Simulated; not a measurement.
All-electron atom: neutral copernicium in [Rn] 5f14 6d10 7s2 (a chosen configuration; the ground configuration is not known).

Method: Dirac Kohn-Sham, PBEsol, spin-unpolarised, spherical densities, finite nucleus; Fermi nuclear charge, rms radius 6.07 fm (estimated from 0.836 A^(1/3) + 0.57 fm); computed with a radial shooting solver on a logarithmic mesh with Libxc functionals.

Energy parts (eV):
total: -1288331.35
kinetic: 1838076.44
electron-nucleus: -3567583.87
Hartree: 460019.43
exchange-correlation: -18843.35

Orbitals (lengths in bohr, moments of r in powers of bohr; <r^-3> diverges for s and p1/2; r(90%) holds 90 % of the orbital's charge):
[
 {"orbital": "1s1/2", "occ.": "2", "eigenvalue (eV)": "-191276.6", "<r^-3>": "-", "r(90%)": "0.0188", "<r>": "0.009829", "<r^4>": "6.260e-08"},
 {"orbital": "2s1/2", "occ.": "2", "eigenvalue (eV)": "-38851.22", "<r^-3>": "-", "r(90%)": "0.0652", "<r>": "0.04029", "<r^4>": "7.498e-06"},
 {"orbital": "2p1/2", "occ.": "2", "eigenvalue (eV)": "-37894.04", "<r^-3>": "-", "r(90%)": "0.0549", "<r>": "0.03122", "<r^4>": "3.888e-06"},
 {"orbital": "2p3/2", "occ.": "4", "eigenvalue (eV)": "-27059.22", "<r^-3>": "74090", "r(90%)": "0.0728", "<r>": "0.04461", "<r^4>": "0.00001173"},
 {"orbital": "3s1/2", "occ.": "2", "eigenvalue (eV)": "-10398.48", "<r^-3>": "-", "r(90%)": "0.159", "<r>": "0.1068", "<r^4>": "0.0002706"},
 {"orbital": "3p1/2", "occ.": "2", "eigenvalue (eV)": "-9919.113", "<r^-3>": "-", "r(90%)": "0.151", "<r>": "0.09864", "<r^4>": "0.0002173"},
 {"orbital": "3p3/2", "occ.": "4", "eigenvalue (eV)": "-7301.330", "<r^-3>": "20140", "r(90%)": "0.184", "<r>": "0.1225", "<r^4>": "0.0004810"},
 {"orbital": "3d3/2", "occ.": "4", "eigenvalue (eV)": "-6537.670", "<r^-3>": "3650", "r(90%)": "0.163", "<r>": "0.1044", "<r^4>": "0.0002892"},
 {"orbital": "3d5/2", "occ.": "6", "eigenvalue (eV)": "-6090.083", "<r^-3>": "2428", "r(90%)": "0.171", "<r>": "0.1109", "<r^4>": "0.0003534"},
 {"orbital": "4s1/2", "occ.": "2", "eigenvalue (eV)": "-2961.467", "<r^-3>": "-", "r(90%)": "0.329", "<r>": "0.2293", "<r^4>": "0.005088"},
 {"orbital": "4p1/2", "occ.": "2", "eigenvalue (eV)": "-2724.916", "<r^-3>": "-", "r(90%)": "0.327", "<r>": "0.2246", "<r^4>": "0.004883"},
 {"orbital": "4p3/2", "occ.": "4", "eigenvalue (eV)": "-1979.716", "<r^-3>": "5901", "r(90%)": "0.387", "<r>": "0.2682", "<r^4>": "0.009664"},
 {"orbital": "4d3/2", "occ.": "4", "eigenvalue (eV)": "-1608.753", "<r^-3>": "1047", "r(90%)": "0.383", "<r>": "0.2595", "<r^4>": "0.009150"},
 {"orbital": "4d5/2", "occ.": "6", "eigenvalue (eV)": "-1488.345", "<r^-3>": "670.6", "r(90%)": "0.399", "<r>": "0.2711", "<r^4>": "0.01078"},
 {"orbital": "4f5/2", "occ.": "6", "eigenvalue (eV)": "-1001.356", "<r^-3>": "182.5", "r(90%)": "0.381", "<r>": "0.2504", "<r^4>": "0.008823"},
 {"orbital": "4f7/2", "occ.": "8", "eigenvalue (eV)": "-965.9534", "<r^-3>": "165.2", "r(90%)": "0.388", "<r>": "0.2558", "<r^4>": "0.009519"},
 {"orbital": "5s1/2", "occ.": "2", "eigenvalue (eV)": "-762.4840", "<r^-3>": "-", "r(90%)": "0.639", "<r>": "0.4538", "<r^4>": "0.07386"},
 {"orbital": "5p1/2", "occ.": "2", "eigenvalue (eV)": "-656.4063", "<r^-3>": "-", "r(90%)": "0.654", "<r>": "0.4609", "<r^4>": "0.08043"},
 {"orbital": "5p3/2", "occ.": "4", "eigenvalue (eV)": "-443.0824", "<r^-3>": "1681", "r(90%)": "0.774", "<r>": "0.5467", "<r^4>": "0.1584"},
 {"orbital": "5d3/2", "occ.": "4", "eigenvalue (eV)": "-287.8842", "<r^-3>": "269.1", "r(90%)": "0.833", "<r>": "0.5783", "<r^4>": "0.2103"},
 {"orbital": "5d5/2", "occ.": "6", "eigenvalue (eV)": "-257.6925", "<r^-3>": "168.6", "r(90%)": "0.870", "<r>": "0.6041", "<r^4>": "0.2503"},
 {"orbital": "6s1/2", "occ.": "2", "eigenvalue (eV)": "-134.5238", "<r^-3>": "-", "r(90%)": "1.31", "<r>": "0.9307", "<r^4>": "1.307"},
 {"orbital": "6p1/2", "occ.": "2", "eigenvalue (eV)": "-96.4130", "<r^-3>": "-", "r(90%)": "1.41", "<r>": "0.9937", "<r^4>": "1.755"},
 {"orbital": "5f5/2", "occ.": "6", "eigenvalue (eV)": "-75.0717", "<r^-3>": "33.74", "r(90%)": "1.06", "<r>": "0.7032", "<r^4>": "0.5548"},
 {"orbital": "5f7/2", "occ.": "8", "eigenvalue (eV)": "-68.7526", "<r^-3>": "29.96", "r(90%)": "1.09", "<r>": "0.7203", "<r^4>": "0.6146"},
 {"orbital": "6p3/2", "occ.": "4", "eigenvalue (eV)": "-52.5153", "<r^-3>": "320.3", "r(90%)": "1.76", "<r>": "1.232", "<r^4>": "4.266"},
 {"orbital": "6d3/2", "occ.": "4", "eigenvalue (eV)": "-10.1973", "<r^-3>": "30.19", "r(90%)": "2.53", "<r>": "1.665", "<r^4>": "18.83"},
 {"orbital": "7s1/2", "occ.": "2", "eigenvalue (eV)": "-9.3712", "<r^-3>": "-", "r(90%)": "3.62", "<r>": "2.456", "<r^4>": "75.07"},
 {"orbital": "6d5/2", "occ.": "6", "eigenvalue (eV)": "-7.0129", "<r^-3>": "16.90", "r(90%)": "2.81", "<r>": "1.825", "<r^4>": "29.30"},
 {"orbital": "7p1/2", "occ.": "0", "eigenvalue (eV)": "-2.7075", "<r^-3>": "-", "r(90%)": "5.13", "<r>": "3.305", "<r^4>": "311.4"}
]

The highest occupied level is 6d5/2 at -7.013 eV. Summed over all electrons, <r^2> = 78.45 bohr^2, which gives a Langevin (diamagnetic) susceptibility term of -62.1 x 10^-6 cm^3/mol. The electron density at the nucleus is 3.493e+07 e/bohr^3.

Time and hardware: the calculation behind this needed 0.18 s on one thread (processor not recorded).
